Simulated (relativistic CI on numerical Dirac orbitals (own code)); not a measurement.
# Level scheme of Mc73+

Calculated at this level of theory: Dirac-Coulomb-Breit CI, KLI orbitals optimised for each configuration, model QED, unscaled Slater integrals (own radial code, finite nucleus).

Configuration list (outside the closed core [Ar] 3d10): 4s2 4p6 4d6, 4s2 4p6 4d5 4f, 4s2 4p5 4d7, 4s2 4p4 4d8, 4s 4p6 4d7, 4s 4p6 4d6 4f, 4s2 4p6 4d5 5s, 4p6 4d8, 4s2 4p6 4d5 5p, 4s2 4p6 4d4 5s2, 4s2 4p6 4d5 5d, 4s2 4p4 4d7 5s, 4s2 4p6 4d5 6s, 4s 4p6 4d6 5s, 4s 4p6 4d5 5s2, 4p6 4d7 5s. Levels of other configurations are missing.

The lowest level is 4s2 4p6 4d6 3F_4, with 43 % of that term; Hund's rules for 4s2 4p6 4d6 give 5D with J = 4, of which the calculation keeps J, while another term leads.

```
No.   Configuration  Term  J   E (eV)   %  Landé g  Lifetime (s)        jj configuration (%)
  1     4s2 4p6 4d6    3F  4    0.000  43    1.200                             4d5/2^2 (100)
  2     4s2 4p6 4d6    3P  2    5.817  34    1.210      4.95e+01               4d5/2^2 (100)
  3     4s2 4p6 4d6    3P  0   20.792  60               1.12e-01                4d5/2^2 (99)
  4     4s2 4p6 4d6    5D  3  171.872  51    1.288      1.55e-08       4d3/2^3 4d5/2^3 (100)
  5     4s2 4p6 4d6    5D  4  172.136  47    1.184      1.81e-08       4d3/2^3 4d5/2^3 (100)
  6     4s2 4p6 4d6    5D  1  175.344  38    1.189      1.33e-08       4d3/2^3 4d5/2^3 (100)
  7     4s2 4p6 4d6    3G  5  178.534  63    1.125      8.33e-08       4d3/2^3 4d5/2^3 (100)
  8     4s2 4p6 4d6    3H  6  178.944  62    1.089      5.21e-05       4d3/2^3 4d5/2^3 (100)
  9     4s2 4p6 4d6    3F  2  183.356  46    1.013      2.94e-08       4d3/2^3 4d5/2^3 (100)
 10     4s2 4p6 4d6    3D  3  184.872  36    1.073      5.43e-08       4d3/2^3 4d5/2^3 (100)
 11     4s2 4p6 4d6    3P  0  190.435  50               2.01e-06        4d3/2^3 4d5/2^3 (99)
 12     4s2 4p6 4d6    3P  1  195.433  77    1.296      3.67e-08       4d3/2^3 4d5/2^3 (100)
 13     4s2 4p6 4d6    1G  4  195.714  51    1.049      1.58e-06       4d3/2^3 4d5/2^3 (100)
 14     4s2 4p6 4d6    3F  3  196.362  59    1.050      8.85e-08       4d3/2^3 4d5/2^3 (100)
 15     4s2 4p6 4d6    1D  2  196.829  33    1.112      2.82e-07        4d3/2^3 4d5/2^3 (99)
 16     4s2 4p6 4d6    5D  2  347.368  66    1.402      8.10e-09       4d3/2^2 4d5/2^4 (100)
 17     4s2 4p6 4d6    5D  0  348.834  68               7.16e-09       4d3/2^2 4d5/2^4 (100)
 18     4s2 4p6 4d6    3H  4  351.783  42    1.106      1.07e-08       4d3/2^2 4d5/2^4 (100)
 19     4s2 4p6 4d6    5D  3  353.446  39    1.197      1.10e-08       4d3/2^2 4d5/2^4 (100)
 20     4s2 4p6 4d6    3H  5  355.529  63    1.081      1.74e-08       4d3/2^2 4d5/2^4 (100)
 21     4s2 4p6 4d6    1I  6  358.272  62    1.049      3.18e-08       4d3/2^2 4d5/2^4 (100)
 22     4s2 4p6 4d6    3D  1  360.457  51    0.974      1.28e-08       4d3/2^2 4d5/2^4 (100)
 23     4s2 4p6 4d6    3F  3  360.498  44    0.995      1.57e-08       4d3/2^2 4d5/2^4 (100)
 24     4s2 4p6 4d6    1G  4  362.984  46    1.033      2.32e-08       4d3/2^2 4d5/2^4 (100)
 25     4s2 4p6 4d6    3F  2  363.824  35    1.049      2.00e-08       4d3/2^2 4d5/2^4 (100)
 26     4s2 4p6 4d6    3F  2  372.512  62    0.907      1.29e-08       4d3/2^2 4d5/2^4 (100)
 27     4s2 4p6 4d6    3F  4  376.835  62    1.152      2.18e-08       4d3/2^2 4d5/2^4 (100)
 28  4s2 4p6 4d5 4f   3H°  4  381.340  22    1.017      4.10e-11            4d5/2 4f5/2 (99)
 29  4s2 4p6 4d5 4f   3G°  3  384.158  21    1.033      3.78e-11            4d5/2 4f5/2 (99)
 30  4s2 4p6 4d5 4f   3F°  2  387.089  26    1.006      2.08e-10            4d5/2 4f5/2 (99)
 31     4s2 4p6 4d6    1D  2  388.197  69    1.042      2.68e-08       4d3/2^2 4d5/2^4 (100)
 32  4s2 4p6 4d5 4f   3H°  5  391.303  20    1.035      1.70e-09            4d5/2 4f5/2 (98)
 33  4s2 4p6 4d5 4f   3D°  1  393.894  26    1.052      2.53e-11            4d5/2 4f5/2 (99)
 34  4s2 4p6 4d5 4f   3P°  0  395.493  48               2.40e-08            4d5/2 4f5/2 (99)
 35     4s2 4p6 4d6    1S  0  401.646  75               2.23e-08        4d3/2^2 4d5/2^4 (99)
 36  4s2 4p6 4d5 4f   3F°  4  445.378  28    1.164      4.63e-12            4d5/2 4f7/2 (97)
 37  4s2 4p6 4d5 4f   3H°  6  446.944  31    1.168      1.77e-08            4d5/2 4f7/2 (99)
 38  4s2 4p6 4d5 4f   3D°  2  453.669  23    1.169      2.92e-12            4d5/2 4f7/2 (93)
 39  4s2 4p6 4d5 4f   3G°  5  459.864  26    1.146      9.22e-13            4d5/2 4f7/2 (89)
 40  4s2 4p6 4d5 4f   3F°  3  461.919  20    1.144      1.31e-12            4d5/2 4f7/2 (92)
 41  4s2 4p6 4d5 4f   3D°  1  475.233  30    1.037      1.50e-12            4d5/2 4f7/2 (94)
 42     4s2 4p5 4d7   5G°  6  508.274  53    1.232      2.24e-11        4p3/2^3 4d5/2^3 (98)
 43     4s2 4p5 4d7   3P°  0  514.606  59               2.09e-11        4p3/2^3 4d5/2^3 (98)
 44     4s2 4p5 4d7   3G°  5  515.359  41    1.203      1.73e-12        4p3/2^3 4d5/2^3 (88)
 45     4s2 4p5 4d7   3D°  3  516.681  45    1.208      2.79e-12        4p3/2^3 4d5/2^3 (92)
 46     4s2 4p5 4d7   3F°  4  527.333  44    1.236      1.94e-12        4p3/2^3 4d5/2^3 (84)
 47     4s2 4p5 4d7   3P°  2  527.610  30    1.247      1.65e-12        4p3/2^3 4d5/2^3 (86)
 48     4s2 4p6 4d6    3P  1  528.019  55    1.488      5.63e-09         4d3/2 4d5/2^5 (100)
 49     4s2 4p5 4d7   3F°  4  531.489  39    1.197      2.17e-12        4p3/2^3 4d5/2^3 (81)
 50     4s2 4p5 4d7   3P°  2  532.068  29    1.200      2.03e-12        4p3/2^3 4d5/2^3 (87)
 51     4s2 4p5 4d7   3D°  3  533.822  26    1.231      1.05e-12        4p3/2^3 4d5/2^3 (63)
 52     4s2 4p6 4d6    1G  4  537.594  32    1.031      8.60e-09         4d3/2 4d5/2^5 (100)
 53     4s2 4p5 4d7   3P°  1  539.234  19    1.271      1.26e-12        4p3/2^3 4d5/2^3 (57)
 54     4s2 4p5 4d7   3D°  3  540.795  45    1.211      2.82e-12        4p3/2^3 4d5/2^3 (87)
 55     4s2 4p6 4d6    1D  2  541.350  25    1.155      8.71e-09         4d3/2 4d5/2^5 (100)
 56     4s2 4p6 4d6    3F  3  543.255  35    1.064      8.91e-09         4d3/2 4d5/2^5 (100)
 57  4s2 4p6 4d5 4f   3H°  4  549.547  21    1.040      5.65e-11  4d3/2^3 4d5/2^2 4f5/2 (98)
 58     4s2 4p5 4d7   1P°  1  550.383  22    1.051      1.94e-12        4p3/2^3 4d5/2^3 (65)
 59  4s2 4p6 4d5 4f   3G°  3  550.853  22    1.037      1.86e-11  4d3/2^3 4d5/2^2 4f5/2 (97)
 60  4s2 4p6 4d5 4f   3F°  2  552.477  22    1.013      2.41e-11  4d3/2^3 4d5/2^2 4f5/2 (98)
 61  4s2 4p6 4d5 4f   3H°  5  554.286  24    1.002      5.00e-11  4d3/2^3 4d5/2^2 4f5/2 (99)
 62  4s2 4p6 4d5 4f   3I°  6  554.314  30    0.990      7.12e-11  4d3/2^3 4d5/2^2 4f5/2 (99)
 63  4s2 4p6 4d5 4f   3D°  1  554.863  22    0.947      3.67e-12  4d3/2^3 4d5/2^2 4f5/2 (81)
 64  4s2 4p6 4d5 4f   5D°  0  554.890  33               3.08e-11  4d3/2^3 4d5/2^2 4f5/2 (98)
 65  4s2 4p6 4d5 4f   3I°  5  556.205  19    1.064      9.87e-11  4d3/2^3 4d5/2^2 4f5/2 (98)
 66  4s2 4p6 4d5 4f   5H°  3  556.945  22    0.930      1.08e-11  4d3/2^3 4d5/2^2 4f5/2 (97)
 67  4s2 4p6 4d5 4f   3G°  4  557.675  21    1.061      2.52e-11  4d3/2^3 4d5/2^2 4f5/2 (99)
 68  4s2 4p6 4d5 4f   5G°  2  558.133  43    0.762      8.70e-11  4d3/2^3 4d5/2^2 4f5/2 (99)
 69  4s2 4p6 4d5 4f   3K°  7  558.173  31    1.016      2.10e-10  4d3/2^3 4d5/2^2 4f5/2 (98)
 70  4s2 4p6 4d5 4f   3F°  3  560.201  24    1.051      6.18e-11  4d3/2^3 4d5/2^2 4f5/2 (99)
```

Energies count from the lowest computed level; ° marks odd parity; lifetimes are radiative, by E1, M1, E2, M2 decay to levels of this space only. Filled j subshells are mostly left out of the jj labels.

The mean weight of the leading LS term, summed over parents, in these 70 levels is 40 %, and that of the leading jj configuration (from the same eigenvectors) 96 %, so jj coupling describes them better and the LS labels are nominal.

At this charge energies of transitions that change n are usually good to better than 1 %, and those within a shell (Δn = 0) to a few per cent.

LS names give the leading component of a level, which can be under half, so a name can repeat, a term be missing and a line seem to break the LS rules.

Cost: the run behind this needed 2.1 s (wall time) on one thread (processor not recorded).
